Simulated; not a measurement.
Two isomers of C4H2F4: A = `C=C(F)C(F)=C(F)F`, B = `FC1=C(F)C(F)(F)C1`.

Gas-phase electronic energies from the program, PBE0-D4/def2-TZVP geometries. CCSD(T)/CBS is the MP2 limit (def2-TZVPP, def2-QZVPP) plus CCSD(T) − MP2 in def2-TZVPP, frozen cores. DFT in def2-TZVPP. B3LYP here is the variant with VWN-RPA as its local correlation; programs differ in this. Each species was taken in one conformer, which may not be the lowest.

A:

```xyz
10

C    -0.102   -0.350   -1.854
C    -0.018   -0.548   -0.548
F     0.048   -1.781   -0.039
C     0.013    0.499    0.455
F    -0.052    1.744   -0.026
C     0.097    0.362    1.778
F     0.117    1.384    2.593
F     0.169   -0.771    2.419
H    -0.153    0.654   -2.247
H    -0.119   -1.192   -2.531
```

B:

```xyz
10

F    -0.319    0.984    2.199
C    -0.058    0.464    1.028
C     1.056    0.206    0.350
F     2.342    0.355    0.552
C     0.293   -0.354   -0.808
F     0.500   -1.659   -1.085
F     0.412    0.310   -1.978
C    -1.007   -0.052   -0.016
H    -1.573   -0.946    0.252
H    -1.646    0.693   -0.492
```

Which is lower in electronic energy at CCSD(T)/CBS, and by how much? (Best estimate.)

Computed: B, by 16.0 kJ/mol.

Give E(B) − E(A) in kJ/mol with r2SCAN-D4, MP2/def2-TZVPP, B3LYP-D4, ωB97M-V, PBE-D4, CCSD/def2-TZVPP, CCSD(T)/def2-TZVPP. (Best estimate.)

Computed: r2SCAN-D4 -0.8, MP2/def2-TZVPP -22.2, B3LYP-D4 7.1, ωB97M-V -15.2, PBE-D4 -7.8, CCSD/def2-TZVPP -15.8, CCSD(T)/def2-TZVPP -13.8. The order is the other way round with B3LYP-D4.

Does the order hold for the free energy at 298.15 K (harmonic terms from PBE0-D4)? (An estimate is asked.)

The calculation gave: Yes: G(B) − G(A) = -8.0 kJ/mol, for one conformer each.

Largest T1 diagnostic: 0.013.

From BLYP to BHLYP (50 % exact exchange), in def2-TZVPP and without D4, E(B) − E(A) moves by −23.2 kJ/mol. In def2-TZVPP, CCSD(T) changes the Hartree–Fock value by −6.3 kJ/mol (the triples alone add +2.0 kJ/mol) and MP2 changes it by −14.7 kJ/mol.

Wall-clock times of runs on species here (10 atoms): PBE-D4/def2-TZVPP single point (2 runs), 1.9 to 7.5 s each; B3LYP-D4/def2-TZVPP single point (2 runs), 3.5 to 11 s each; B97M-V/def2-TZVPP single point (2 runs), 7 to 17 s each; wB97M-V/def2-TZVPP single point (2 runs), 8.5 to 23 s each; MP2/def2-QZVPP single point (2 runs), 21 to 57 s each; CCSD(T)/def2-TZVPP single point (2 runs), 5.9 to 13 min each. They ran on 4 to 8 threads of Arm Neoverse V1. The hosts were shared, so the times are rough. The program was a development build.
